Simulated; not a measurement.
Rn+, 85 electrons, occupied as [Hg] 6p4 7d1 (not the ground configuration).

All-electron calculation, scalar-relativistic Kohn-Sham, LDA (Slater exchange, Perdew-Wang correlation), spin-polarised, spherical densities, finite nucleus; open shells are filled with parallel spins first (spin-orbit coupling, left out, can overturn this in heavy ions); Fermi nuclear charge, rms radius 5.6915 fm. Program: a radial shooting solver on a logarithmic mesh with Libxc functionals.

Energy parts (eV):
part                       energy
total                  -640397.37
kinetic                 733590.19
electron-nucleus      -1605099.82
Hartree                 242180.56
exchange-correlation    -11068.30

Orbitals (lengths in bohr, moments of r in powers of bohr):
orbital,occ.,eigenvalue (eV),<1/r>
1s up,1,-98493.33,109.1
1s down,1,-98493.27,109.1
2s up,1,-17952.26,25.68
2s down,1,-17952.23,25.68
2p up,3,-15238.79,22.17
2p down,3,-15238.75,22.17
3s up,1,-4415.070,9.507
3s down,1,-4415.035,9.507
3p up,3,-3647.438,8.502
3p down,3,-3647.400,8.502
3d up,5,-2908.774,7.948
3d down,5,-2908.739,7.948
4s up,1,-1064.155,4.122
4s down,1,-1064.100,4.122
4p up,3,-812.6328,3.678
4p down,3,-812.5739,3.678
4d up,5,-535.6282,3.317
4d down,5,-535.5637,3.317
4f up,7,-233.4888,2.951
4f down,7,-233.4196,2.952
5s up,1,-218.0118,1.795
5s down,1,-217.8639,1.795
5p up,3,-144.2395,1.547
5p down,3,-144.0716,1.547
5d up,5,-62.7270,1.223
5d down,5,-62.4081,1.227
6s up,1,-37.7631,0.7161
6s down,1,-36.6245,0.7206
6p up,3,-22.2315,0.5671
6p down,1,-20.9738,0.5658
7d up,1,-3.2622,0.1434
7d down,0,-2.8305,0.1385

The highest occupied level is 7d up at -3.262 eV. Summed over all electrons, <r^2> = 141.4 bohr^2, which gives a Langevin (diamagnetic) susceptibility term of -112 x 10^-6 cm^3/mol. The electron density at the nucleus is 4.076e+06 e/bohr^3 (large components only). The density falls to 0.001 e/bohr^3 at r = 4.02 bohr. The spin density at the nucleus is -12.39 e/bohr^3 (1s -1.09, 2s 0.28, 3s 0.23, 4s -0.04, 5s -0.22, 6s -11.56). Spin moment in Bohr magnetons: 3.

Time and hardware: the run behind this took 0.39 s of wall time on one thread (processor not recorded).
